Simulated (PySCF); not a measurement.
Species: C4H2F4O2.
Numbering: `[O:1]=[C:2]([C:3]([F:4])([F:5])[F:6])[C@@:7]1([F:8])[CH2:9][O:10]1`

NICS is the negative of the GIAO shielding at a point without a nucleus: at the ring centre (0) and 1 Å above and below it (1); zz is the component along the ring normal. Level: GIAO PBE0/pcSseg-1 (PySCF, non-relativistic, gas phase) on the GFN2-xTB geometry, one conformer.

Ring bond lengths (Å), with Mayer bond orders in brackets: C7–C9 1.478 (0.99), C9–O10 1.399 (0.93), O10–C7 1.368 (0.96).

Question: Give the NICS values of each ring in ppm.

Answer: 
```json
{"ring": "C7–C9–O10", "type": "3-membered ring with O; formal bonds all single", "NICS(0)": "-44.2", "NICS(1), two faces": "-4.7 / -6.1", "NICS(1)zz, two faces": "-15.4 / -21.8", "rms pucker (Å)": "0.00", "centre to ring atoms, mean (Å)": "0.82"}
```

Question: What do they say, and how far can they be read as aromaticity?

Answer: 
- C7–C9–O10: mean NICS(1)zz -18.6 ppm, shielded. C7, C9 have four or more neighbours; no verdict on aromaticity is drawn. The two faces differ by 6.4 ppm, so no symmetry operation interchanges them. NICS(0) lies 39 ppm below the mean NICS(1).

Question: What is the mean of the two in-plane components of NICS at the first NICS(1) probe listed for ring C7–C9–O10, 1 Å off the ring?

Answer: The isotropic value is a third of the trace: (3 × -4.7 − (-15.4))/2 = 0.6 ppm.

Question: Give the inner angles of the rings and the Hirshfeld charges of the ring atoms.

Answer: 
- C7–C9–O10: C7 58.7° (+0.130 e), C9 56.7° (-0.004 e), O10 64.6° (-0.129 e); sum 180.0° against 180° for a flat convex ring.

The values belong to the conformer `[O:1]=[C:2]([C:3]([F:4])([F:5])[F:6])[C@@:7]1([F:8])[CH2:9][O:10]1`: O1–C2–C3–F4 119°, O1–C2–C7–F8 178°.

Cost: the PBE0/pcSseg-1 NMR shielding run behind this (12 atoms in its input) needed 37 s of wall time on one thread (processor not recorded).
